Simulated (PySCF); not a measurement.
The aim was a calculation of C2H9AsGa (SMILES [CH3][Ga+]([CH3])<-[AsH3]), charge +1, singlet, geometry from GFN2-xTB (such geometries of metal compounds can be far from the true shape) with CASSCF(4,3)/STO-3G in PySCF.

PySCF was given this input:
```python
from pyscf import gto, scf, mcscf
import numpy

mol = gto.Mole()
mol.atom = '''
    Ga   -0.05475711    1.18768642    0.32129430
    C     1.49577340    1.86651082   -0.82640775
    H     2.40293652    1.32010966   -0.54792617
    H     1.64773674    2.93836277   -0.66945764
    H     1.26259826    1.67735925   -1.87937354
    C    -1.63071777    1.02269065    1.61430910
    H    -2.50396374    0.66334629    1.06003037
    H    -1.85659698    1.99141391    2.06949851
    H    -1.36917665    0.30017178    2.39446808
    As    0.07932058   -1.68467997   -0.45958230
    H     0.54515579   -2.74078624    0.47891962
    H     0.88298055   -2.23702566   -1.58190483
    H    -1.12211304   -2.47200040   -0.84557014
'''
mol.basis = 'sto-3g'
mol.charge = 1
mol.verbose = 4
mol.build()

mf = scf.RHF(mol)
mf.kernel()
mc = mcscf.CASSCF(mf, 56, 4)
mc.fix_spin_(ss=0.0)
mc.kernel()
occ = numpy.linalg.eigvalsh(mc.fcisolver.make_rdm1(mc.ci, mc.ncas, mc.nelecas))[::-1]
ss = mc.fcisolver.spin_square(mc.ci, mc.ncas, mc.nelecas)[0]
print('natural occupations', occ.round(4), ' <S^2>', round(ss, 4))
```

The log (banner, timings and long lists left out):

```
DIIS = <class 'pyscf.scf.diis.CDIIS'>
diis_start_cycle = 1
diis_space = 8
diis_damp = 0
SCF conv_tol = 1e-09
SCF conv_tol_grad = None
SCF max_cycles = 50
direct_scf = True
direct_scf_tol = 1e-13
Set gradient conv threshold to 3.16228e-05
Initial guess from minao.
init E= -4184.41032936727
  HOMO = -0.593688441504173  LUMO = -0.308826798651575  gap/eV = 7.75148
cycle= 1 E= -4189.90281435931  delta_E= -5.49  |g|= 0.552  |ddm|= 3.74
  HOMO = -0.248131876851009  LUMO = 0.044492476312741  gap/eV = 7.96271
cycle= 2 E= -4190.06038311762  delta_E= -0.158  |g|= 0.124  |ddm|= 1.24
  HOMO = -0.460299528364795  LUMO = -0.0329220570203314  gap/eV = 11.62953
cycle= 3 E= -4190.06604393389  delta_E= -0.00566  |g|= 0.0312  |ddm|= 0.203
  HOMO = -0.477074149195292  LUMO = -0.0402848100448456  gap/eV = 11.88564
cycle= 4 E= -4190.06675433509  delta_E= -0.00071  |g|= 0.013  |ddm|= 0.0882
  HOMO = -0.483279720181775  LUMO = -0.0417096245283669  gap/eV = 12.01573
cycle= 5 E= -4190.06684059283  delta_E= -8.63e-05  |g|= 0.00189  |ddm|= 0.0321
  HOMO = -0.483044025553527  LUMO = -0.0414379640992251  gap/eV = 12.01671
cycle= 6 E= -4190.0668451193  delta_E= -4.53e-06  |g|= 0.000831  |ddm|= 0.00705
  HOMO = -0.483471995249885  LUMO = -0.0415431483409388  gap/eV = 12.02550
cycle= 7 E= -4190.06684658661  delta_E= -1.47e-06  |g|= 0.000465  |ddm|= 0.00448
  HOMO = -0.483506322224954  LUMO = -0.0415188756490572  gap/eV = 12.02709
cycle= 8 E= -4190.0668473573  delta_E= -7.71e-07  |g|= 0.000145  |ddm|= 0.00484
  HOMO = -0.483509886137706  LUMO = -0.0414934663207612  gap/eV = 12.02788
cycle= 9 E= -4190.06684742966  delta_E= -7.24e-08  |g|= 4.58e-05  |ddm|= 0.00171
  HOMO = -0.483513935895347  LUMO = -0.0414930085652735  gap/eV = 12.02800
cycle= 10 E= -4190.06684743492  delta_E= -5.26e-09  |g|= 2.85e-05  |ddm|= 0.000251
  HOMO = -0.483512243288508  LUMO = -0.0414921290406934  gap/eV = 12.02798
cycle= 11 E= -4190.06684743792  delta_E= -3e-09  |g|= 1.38e-05  |ddm|= 0.000239
  HOMO = -0.483512841813663  LUMO = -0.0414926849481699  gap/eV = 12.02798
cycle= 12 E= -4190.06684743867  delta_E= -7.46e-10  |g|= 6.73e-06  |ddm|= 0.000133
  HOMO = -0.4835125994239  LUMO = -0.0414926532867678  gap/eV = 12.02798
Extra cycle  E= -4190.06684743874  delta_E= -7e-11  |g|= 5.23e-06  |ddm|= 2.12e-05
converged SCF energy = -4190.06684743874
Traceback (most recent call last):
  File "input.py", line 29, in <module>
  File "site-packages/pyscf/mcscf/mc1step.py", line 870, in kernel
  File "site-packages/pyscf/mcscf/casci.py", line 878, in check_sanity
AssertionError
```

### Question
Diagnose this run.

### Answer
The active space reaches past the basis. The run stops with an error: `AssertionError`. Mend: 3 orbitals.
```diff
 mf.kernel()
-mc = mcscf.CASSCF(mf, 56, 4)
+mc = mcscf.CASSCF(mf, 3, 4)
 mc.fix_spin_(ss=0.0)
```
The mended run converges to -4190.07190 Eh.
